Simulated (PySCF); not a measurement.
Species: C6H9FOSi.
Bonds: C1–Si2, Si2–C3, Si2–C4, C4–O5 (aromatic), O5–C6 (aromatic), C6–C7 (aromatic), C7–C8 (aromatic), C8–F9, C4–C8 (aromatic). Hydrogens: H10, H11, H12 on C1; H13 on Si2; H14, H15, H16 on C3; H17 on C6; H18 on C7.

The same species was optimised twice, with GFN2-xTB and with PBE0-D3(BJ)/def2-SVP (PySCF), and the same property calculations (PySCF, gas phase) were run on both structures.

| coordinate | GFN2-xTB | PBE0-D3(BJ)/def2-SVP | change |
| --- | --- | --- | --- |
| C1–Si2 (Å) | 1.902 | 1.877 | -0.025 |
| Si2–C3 (Å) | 1.897 | 1.875 | -0.022 |
| C8–F9 (Å) | 1.339 | 1.324 | -0.015 |
| C4–O5 (Å) | 1.355 | 1.369 | +0.014 |
| Si2–C4 (Å) | 1.884 | 1.873 | -0.011 |
| C7–C8 (Å) | 1.412 | 1.421 | +0.009 |
| C6–C7 (Å) | 1.362 | 1.365 | +0.003 |
| C4–C8 (Å) | 1.369 | 1.372 | +0.003 |
| O5–C6 (Å) | 1.339 | 1.340 | +0.001 |
| C1–Si2–C4 (°) | 107.4 | 109.5 | +2.1 |
| Si2–C4–O5 (°) | 118.6 | 119.6 | +1.0 |
| O5–C4–C8 (°) | 107.4 | 106.6 | -0.8 |
| C4–O5–C6 (°) | 108.6 | 109.1 | +0.5 |
| C4–C8–C7 (°) | 108.7 | 109.2 | +0.5 |
| C1–Si2–C3 (°) | 111.8 | 112.2 | +0.4 |
| C3–Si2–C4 (°) | 108.3 | 107.9 | -0.4 |
| C7–C8–F9 (°) | 125.5 | 125.1 | -0.4 |
| C1–Si2–C4–O5 (°) | 60 | 60 | 0 |

Rotational constants: A = 2088, B = 1076, C = 773.4 MHz (GFN2-xTB) against A = 2117, B = 1072, C = 773.0 MHz (PBE0-D3(BJ)/def2-SVP). Point groups within 0.08 Å: C1 and C1.

On the GFN2-xTB structure: HOMO (eV) -6.69 [PBE0/pcSseg-1]; LUMO (eV) -0.14 [PBE0/pcSseg-1]; dipole (D) 0.80 [PBE0/pcSseg-1]; GIAO shielding of C1/C3 (mean) (ppm) 190.7 [PBE0/pcSseg-1]; GIAO shielding of Si2 (ppm) 383.9 [PBE0/pcSseg-1]; GIAO shielding of C4 (ppm) 43.2 [PBE0/pcSseg-1]; GIAO shielding of O5 (ppm) 47.3 [PBE0/pcSseg-1]; GIAO shielding of C6 (ppm) 36.2 [PBE0/pcSseg-1]; GIAO shielding of C7 (ppm) 78.3 [PBE0/pcSseg-1]; GIAO shielding of C8 (ppm) 12.9 [PBE0/pcSseg-1]; GIAO shielding of F9 (ppm) 343.9 [PBE0/pcSseg-1].

What do these properties become on the PBE0-D3(BJ)/def2-SVP structure?

```tsv
property	level	on GFN2-xTB	on PBE0-D3(BJ)/def2-SVP	change
HOMO (eV)	PBE0/pcSseg-1	-6.69	-6.72	-0.03
LUMO (eV)	PBE0/pcSseg-1	-0.14	-0.19	-0.05
dipole (D)	PBE0/pcSseg-1	0.80	0.84	+0.04
energy, GFN2-xTB geometry as zero (kcal/mol)	PBE0/pcSseg-1	0.0	-1.0	-1.0
GIAO shielding of C1/C3 (mean) (ppm)	PBE0/pcSseg-1	190.7	188.4	-2.3
GIAO shielding of Si2 (ppm)	PBE0/pcSseg-1	383.9	383.9	0.0
GIAO shielding of C4 (ppm)	PBE0/pcSseg-1	43.2	42.6	-0.6
GIAO shielding of O5 (ppm)	PBE0/pcSseg-1	47.3	43.4	-3.9
GIAO shielding of C6 (ppm)	PBE0/pcSseg-1	36.2	34.1	-2.1
GIAO shielding of C7 (ppm)	PBE0/pcSseg-1	78.3	77.4	-0.9
GIAO shielding of C8 (ppm)	PBE0/pcSseg-1	12.9	12.5	-0.4
GIAO shielding of F9 (ppm)	PBE0/pcSseg-1	343.9	342.3	-1.6
```

The heavy atoms differ by 0.023 Å rms after alignment. Among bonds between heavy atoms C1–Si2 changes most (-0.025 Å). Changes are differences of the printed values. Neither structure is proved a minimum here.

The values belong to the conformer `[CH3:1][SiH:2]([CH3:3])[c:4]1[o:5][cH:6][cH:7][c:8]1[F:9]`: C1–Si2–C4–O5 60°.

Wall times with 18 atoms in the input: PBE0/pcSseg-1 NMR shielding (2 runs), 85 to 99 s each; PBE0-D3(BJ)/def2-SVP geometry optimisation, 3.1 min. They ran on one thread of Arm Neoverse N1 or Intel Xeon at 2.5 GHz. This isn't a like-for-like benchmark. The hosts were shared, so the times are rough.
